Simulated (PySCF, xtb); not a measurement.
C₄H₆F₂, SMILES C(C)(=C(F)F)C.

Harmonic wavenumbers (cm⁻¹) from xtb with GFN2-xTB at its own minimum, in rising order: 104, 138, 176, 216, 324, 345, 459, 489, 503, 744, 983, 985, 990, 1079, 1157, 1159, 1266, 1403, 1412, 1465, 1472, 1475, 1481, 1797, 3010, 3012, 3022, 3027, 3063, 3064.

Q: What does PBE0-D3(BJ)/def2-SVP in PySCF 2.14.0 give at its own minimum? (The exact figures need the calculation; the answer reports its results.)

A: 152, 166, 185, 244, 334, 339, 534, 547, 627, 761, 971, 987, 992, 1087, 1206, 1282, 1346, 1403, 1414, 1448, 1455, 1464, 1468, 1865, 3044, 3047, 3118, 3119, 3180, 3181. Paired by order, the mean absolute difference is 43 cm⁻¹ and the zero-point energies are 56.9 and 58.6 kcal/mol.
